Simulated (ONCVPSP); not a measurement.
# cerium ONCV: all-electron and pseudo phase curves

ONCVPSP 4.0.1 input, shortened (lines: element, Z, core and valence counts, functional; n l f; lmax; l rc ep ncon nbas qcut; lloc lpopt rc5 dvloc0; l nproj debl; icmod fcfact rcfact), LDA (Perdew-Wang 92), scalar-relativistic:

```
  Ce 58.00   10    4  -001012      upf
    1    0    2.00
    2    0    2.00
    2    1    6.00
    3    0    2.00
    3    1    6.00
    3    2   10.00
    4    0    2.00
    4    1    6.00
    4    2   10.00
    4    3    1.00
    5    0    2.00
    5    1    6.00
    5    2    1.00
    6    0    2.00
    2
    0    2.75    0.00    4    9    4.60
    1    2.65    0.00    4    8    4.50
    2    3.10    0.00    4    9    4.80
    4    5    1.75    3.00
    0    3    0.60
    1    2    3.70
    2    2    2.20
    3    2.75    1.10
```

The phase is arctan(r·R′/R) of the radial function R(r), unwrapped; energies in Ha, scanned from -3 to 5 Ha. A pole is an energy at which the radial function vanishes at the test radius. The pseudo phase is shifted by a multiple of π to meet the all-electron one at the reference energy, and phase errors are pseudo minus all-electron; the curves can meet again beyond the range given. Levels narrower than the energy grid can be missing from the lists of poles.

Problem. For each channel, where are the poles, and over which energies does the pseudopotential scatter like the atom?

Solution.

```tsv
channel	radius (bohr)	reference energy (Ha)	poles, all-electron	poles, pseudo	unbroken range about the reference energy with phases within 0.05 rad	phase error 1 Ha above the reference energy (rad)
s	2.79	-0.14	-1.42, 1.88	-1.42, 1.88	below 3.8	+0.000
p	2.69	-0.86	-0.63, 2.90	-0.64, 2.90	below 4.4	-0.005
d	3.15	-0.12	0.22, 2.68	0.22, 2.68	below 3.9	-0.002
```

Phases in the d channel:

```tsv
E (Ha)	all-electron	pseudo
-2.98	1.417	1.417
-2.76	1.409	1.409
-2.54	1.401	1.401
-2.32	1.391	1.391
-2.10	1.379	1.379
-1.88	1.364	1.364
-1.66	1.346	1.346
-1.44	1.322	1.322
-1.22	1.289	1.288
-1.00	1.238	1.238
-0.78	1.152	1.152
-0.56	0.958	0.958
-0.34	0.248	0.247
-0.12	-1.083	-1.083
0.10	-1.472	-1.472
0.32	-1.633	-1.634
0.54	-1.762	-1.763
0.76	-1.941	-1.942
0.98	-2.381	-2.385
1.20	-3.593	-3.598
1.42	-4.250	-4.252
1.64	-4.458	-4.458
1.86	-4.556	-4.556
2.08	-4.615	-4.615
2.30	-4.657	-4.657
2.52	-4.691	-4.691
2.74	-4.720	-4.721
2.96	-4.749	-4.750
3.18	-4.781	-4.783
3.40	-4.819	-4.823
3.62	-4.873	-4.882
3.84	-4.967	-4.992
4.06	-5.190	-5.302
4.28	-6.096	-6.636
4.50	-7.274	-7.439
4.72	-7.562	-7.629
4.94	-7.669	-7.709
```

The ONCVPSP run behind this needed 6.5 s of wall time on one thread (processor not recorded).
